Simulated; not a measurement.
Reactions of CH5BrSi (`C[SiH2]Br`).

Calculated with an electronic-structure code (gas phase, PBE0-D4/def2-TZVP geometries, no zero-point term in ΔE). CCSD(T)/CBS adds triple-zeta CCSD(T) − MP2 to the extrapolated MP2 energy (def2 sets, frozen cores). This one scheme is used for every species, atoms too. DFT in def2-TZVPP. No spin–orbit coupling; open shells (•) take unrestricted orbitals. Spin–orbit coupling would lower the free atoms: a little for C, Si; clearly for Br. Bonds to Br, Se, Zn are less sure, by a few kJ/mol each and by 10 to 20 or more in all where they break to atoms, as the def2 sets lack core-valence functions. Scalar relativity is left out up to krypton. Each species was taken in one conformer, which may not be the lowest.

```json
{"reaction": "`C[SiH2]Br` + `[NH2][ZnH]` → `C[SiH2][NH][ZnH]` + HBr", "r2SCAN-D4 (kcal/mol)": "8.1"}
{"reaction": "`C[SiH2]Br` + `N[SiH3]` → `[SiH3]N[SiH2]Br` + CH₄", "r2SCAN-D4 (kcal/mol)": "-16.8"}
{"reaction": "`C[SiH2]Br` → Br• + C• + 5 H• + Si•", "r2SCAN-D4 (kcal/mol)": "633.5"}
{"reaction": "`C[SiH2]Br` + silanol → `C[SiH2][SiH2]O` + HBr", "r2SCAN-D4 (kcal/mol)": "24.8"}
{"reaction": "`C[SiH2]Br` → `[CH2]` (triplet) + `[SiH3]Br`", "r2SCAN-D4 (kcal/mol)": "111.3"}
{"reaction": "`C[SiH2]Br` + `BO` → `BO[SiH2]C` + HBr", "r2SCAN-D4 (kcal/mol)": "3.0"}
{"reaction": "`C[SiH2]Br` + H₂Se → `[SeH][SiH2]Br` + CH₄", "r2SCAN-D4 (kcal/mol)": "-15.4"}
{"reaction": "`C[SiH2]Br` → `CBr` + `[SiH2]`", "r2SCAN-D4 (kcal/mol)": "99.2"}
{"reaction": "`C[SiH2]Br` + CH₃OH → `OC[SiH2]Br` + CH₄", "r2SCAN-D4 (kcal/mol)": "1.7"}
{"reaction": "`C[SiH2]Br` + `C=N` → `C=N[SiH2]Br` + CH₄", "r2SCAN-D4 (kcal/mol)": "-9.6"}
```

Task: Give the CCSD(T)/CBS values in the same order. (Estimate.)

Result: the program gave: 7.9, -17.2, 634.6, 26.4, 116.1, 2.7, -15.2, 94.2, 2.4, -9.2 kcal/mol.

Largest T1 diagnostic: 0.016, for `[NH2][ZnH]`.

Wall-clock times of runs on species here (2 to 12 atoms): PBE0-D4/def2-TZVPP single point (21 runs), 0.25 to 3.9 s each; r2SCAN-D4/def2-TZVPP single point (21 runs), 0.55 to 6 s each; CCSD(T)/def2-TZVPP single point (19 runs), 0.35 s to 2.1 min each; PBE0-D4/def2-TZVP relaxation (21 runs), 0.85 to 52 s each; PBE0-D4/def2-TZVP vibrational analysis (21 runs), 0.9 s to 2.6 min each. They ran on 2 to 4 threads of various AMD EPYC, Arm Neoverse and Intel Xeon processors (where recorded). Some hosts were shared, and the program was a development build.
